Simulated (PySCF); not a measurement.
C2H7N2, SMILES [NH]CCN, multiplicity 2. Atoms are numbered in the order given.

```xyz
11

N      1.9127    -0.0696    -0.4511
C      0.7226    -0.1869     0.3269
C     -0.5791     0.1997    -0.3701
N     -1.7070     0.0005     0.5154
H      1.6708    -0.3671    -1.4090
H      0.8390     0.3933     1.2618
H      0.6192    -1.2447     0.6570
H     -0.7065    -0.4542    -1.2513
H     -0.4716     1.2335    -0.7647
H     -1.6703     0.6648     1.2869
H     -2.5817     0.1809     0.0286
```
Charge 0, spin multiplicity 2.

The structure is a stationary point at PBE0-D3(BJ)/def2-SVP. The isomer is the one that the SMILES or the coordinates give; other isomers of the formula were not compared. One conformer was computed; it need not be the lowest.

Calculation: B3LYP/pcH-1 (PySCF).

Unrestricted Kohn–Sham, ⟨S²⟩ = 0.753. Hyperfine tensors hold the contact and dipolar terms, without spin-orbit corrections.

Problem. Estimate the hyperfine couplings. (Estimate from the structure and the level; the computed values follow.)

Solution. 
```csv
nucleus,A(iso) (MHz),A(iso) (G),dipolar principal values (MHz)
14N no. 1,31.0,11.0,"-44.4, -43.1, 87.5"
13C no. 2,-34.6,-12.3,"-4.4, 0.8, 3.6"
13C no. 3,30.8,11.0,"-3.4, -2.9, 6.4"
14N no. 4,-0.7,-0.3,"-0.3, -0.2, 0.5"
1H no. 5,-58.8,-21.0,"-51.1, -9.9, 61.0"
1H no. 6,27.5,9.8,"-5.7, -5.2, 10.9"
1H no. 7,202.9,72.4,"-7.5, -3.2, 10.7"
1H no. 8,-2.6,-0.9,"-3.4, -3.0, 6.4"
1H no. 9,-2.9,-1.0,"-4.6, -2.7, 7.3"
1H no. 10,0.4,0.2,"-1.4, -1.2, 2.6"
1H no. 11,1.6,0.6,"-1.2, -0.7, 1.9"
```

Problem. And the g tensor (effective nuclear charges for spin-orbit coupling, GIAO)? (Estimate from the structure and the level; the computed values follow.)

Solution. principal values 2.0022, 2.0040, 2.0078; isotropic 2.0046.
